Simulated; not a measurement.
Values are calculated unless marked as measured or tabulated.
All-electron atom: Fr3+ in [Hg] 6p4. Level of theory: Dirac Kohn-Sham, BLYP, spin-unpolarised, spherical densities, point nucleus; open shells fill j = l - 1/2 first (a radial shooting solver on a logarithmic mesh with Libxc functionals).

Unscreened Slater integrals over Kohn-Sham orbitals (eV). Large and small components are both included.

| integral | value |
|---|---|
| F0(6p3/2,6p3/2) | 11.384 |
| F2(6p3/2,6p3/2) | 6.2585 |
| F0(6p3/2,6p1/2) | 11.950 |
| G2(6p3/2,6p1/2) | 6.3030 |
| F0(6p3/2,6s1/2) | 12.512 |
| G1(6p3/2,6s1/2) | 7.5359 |
| F0(6p3/2,5d5/2) | 13.883 |
| F2(6p3/2,5d5/2) | 4.5667 |
| G1(6p3/2,5d5/2) | 1.4524 |
| G3(6p3/2,5d5/2) | 1.3541 |
| F0(6p1/2,6p1/2) | 12.656 |
| F0(6p1/2,6s1/2) | 13.374 |
| G1(6p1/2,6s1/2) | 9.1291 |
| F0(6p1/2,5d5/2) | 15.201 |
| G3(6p1/2,5d5/2) | 2.0116 |
| F0(6s1/2,6s1/2) | 14.278 |
| F0(6s1/2,5d5/2) | 16.749 |
| G2(6s1/2,5d5/2) | 3.2853 |
| F0(5d5/2,5d5/2) | 23.429 |
| F2(5d5/2,5d5/2) | 12.392 |
| F4(5d5/2,5d5/2) | 8.3820 |

The calculation behind this took 0.25 s (wall time) on one thread (processor not recorded).
